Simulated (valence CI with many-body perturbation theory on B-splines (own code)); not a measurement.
## Valence orbitals of Fr⁵⁶⁺

Method: relativistic CI+MBPT: three valence electrons over a frozen Dirac-Fock core [Ar] 3d10, radial functions for each j: 11 s, 11 p, 10 d, 8 f, 5 g, 2 h, with the one-electron correlation potential Σ1, the two-electron term Σ2, the three-electron term Σ3, Breit, model QED; selected CI, second order for the rest, scaled by the run's own slope (own B-spline code, finite nucleus).

No measured spectrum was set against this ion. As an estimate, large intervals hold to a few tenths of a per cent, small ones and those within an open d or f shell to about a per cent.

These are the spectroscopic orbitals of the CI (the correlating ones are not listed), shaped by the core and the other valence electrons. h is the expectation value of the core's Dirac-Fock operator, without the valence repulsion; Σ1 is computed up to l = 3 at one energy for each symmetry, that of its lowest orbital but kept below the first core excitation, so for empty shells it is not the orbital's own correlation shift; Breit and QED include the response of the core.

| Orbital | h (hartree) | Σ1 (cm⁻¹) | Breit (cm⁻¹) | QED (cm⁻¹) | ⟨r⟩ (bohr) |
| --- | --- | --- | --- | --- | --- |
| 4s1/2 | -143.77 | -16208 | 29385 | 22422 | 0.3120 |
| 5s1/2 | -86.578 | -6010 | 13323 | 10463 | 0.5184 |
| 6s1/2 | -57.854 | -2949 | 7003 | 5642 | 0.7789 |
| 7s1/2 | -41.381 | -1692 | 4187 | 3397 | 1.091 |
| 8s1/2 | -31.061 | -1067 | 2703 | 2202 | 1.456 |
| 9s1/2 | -24.171 | -718 | 1847 | 1509 | 1.874 |
| 4p1/2 | -138.9 | -17603 | 46072 | 2264 | 0.3068 |
| 5p1/2 | -84.189 | -6557 | 21043 | 1069 | 0.5181 |
| 6p1/2 | -56.522 | -3269 | 11223 | 588 | 0.7817 |
| 7p1/2 | -40.566 | -1890 | 6767 | 358 | 1.098 |
| 8p1/2 | -30.527 | -1198 | 4394 | 234 | 1.466 |
| 9p1/2 | -23.802 | -809 | 3014 | 161 | 1.888 |
| 4p3/2 | -130.03 | -14237 | 25016 | 3676 | 0.3293 |
| 5p3/2 | -79.98 | -5702 | 11657 | 1751 | 0.5466 |
| 6p3/2 | -54.193 | -2930 | 7104 | 971 | 0.8163 |
| 7p3/2 | -39.143 | -1723 | 4324 | 594 | 1.139 |
| 8p3/2 | -29.595 | -1104 | 2827 | 390 | 1.513 |
| 9p3/2 | -23.159 | -752 | 1950 | 270 | 1.941 |
| 4d3/2 | -122.83 | -16924 | 20876 | -876 | 0.3146 |
| 5d3/2 | -76.508 | -6573 | 9871 | -381 | 0.5382 |
| 6d3/2 | -52.26 | -3354 | 5440 | -202 | 0.8137 |
| 7d3/2 | -37.958 | -1969 | 3325 | -121 | 1.142 |
| 8d3/2 | -28.816 | -1261 | 2181 | -77.9 | 1.522 |
| 4d5/2 | -120.96 | -15602 | 13349 | 91.4 | 0.3205 |
| 5d5/2 | -75.594 | -6055 | 6048 | 80.7 | 0.5455 |
| 6d5/2 | -51.743 | -3094 | 3349 | 55.4 | 0.8225 |
| 7d5/2 | -37.637 | -1818 | 2028 | 37.7 | 1.152 |
| 8d5/2 | -28.604 | -1166 | 1323 | 26.4 | 1.534 |
| 4f5/2 | -113.4 | -16065 | 9219 | -703 | 0.2875 |
| 5f5/2 | -72.206 | -5293 | 3927 | -334 | 0.5196 |
| 6f5/2 | -49.898 | -2654 | 2056 | -187 | 0.8026 |
| 7f5/2 | -36.516 | -1564 | 1227 | -115 | 1.138 |
| 4f7/2 | -112.85 | -15075 | 4238 | -301 | 0.2901 |
| 5f7/2 | -71.899 | -4990 | 1856 | -129 | 0.5227 |
| 6f7/2 | -49.717 | -2517 | 1007 | -68.8 | 0.8062 |
| 7f7/2 | -36.401 | -1490 | 610 | -41.4 | 1.142 |
| 5g7/2 | -70.067 |  | 500 | -90.1 | 0.4716 |
| 6g7/2 | -48.695 |  | 401 | -61.4 | 0.7578 |
| 7g7/2 | -35.772 |  | 279 | -41.6 | 1.097 |
| 5g9/2 | -69.936 |  | 47.8 | 4.1 | 0.4731 |
| 6g9/2 | -48.618 |  | 40.6 | -6.0 | 0.7595 |
| 7g9/2 | -35.722 |  | 26.2 | -6.4 | 1.099 |
| 6h9/2 | -48.421 |  |  |  | 0.6798 |
| 6h11/2 | -48.371 |  |  |  | 0.6809 |

Among the shells of the start configuration 4s2 4p1, Σ1 is largest in size for 4p1/2, where it is 0.058 % of h.

Lowest root of each symmetry, sizes in configuration state functions:

```csv
J,Parity,Roots,Reference,Variational,Second order,Change by selected CI (cm⁻¹),Change by second order (cm⁻¹)
1/2,even,13,79,9547,9170,-3109,0
3/2,even,21,133,16703,12686,-1919,0
5/2,even,23,148,20875,15956,-2666,0
7/2,even,16,121,19836,18229,-3714,-3
9/2,even,9,83,14301,19978,-4363,-3
11/2,even,2,40,7562,15693,-2713,-5
1/2,odd,14,79,10746,6686,-3144,0
3/2,odd,25,131,19610,12771,-2920,0
5/2,odd,26,139,23471,13332,-2907,-1
7/2,odd,22,118,22869,15255,-3064,-1
9/2,odd,13,77,18754,15485,-1726,-1
11/2,odd,6,41,12101,15245,-4643,-3
13/2,odd,2,14,6196,13315,-4055,-3
```

Time and hardware: the calculation behind this took 1.7 min of wall time on one thread of Arm Neoverse V1. The host was shared with other jobs, which can slow a run.
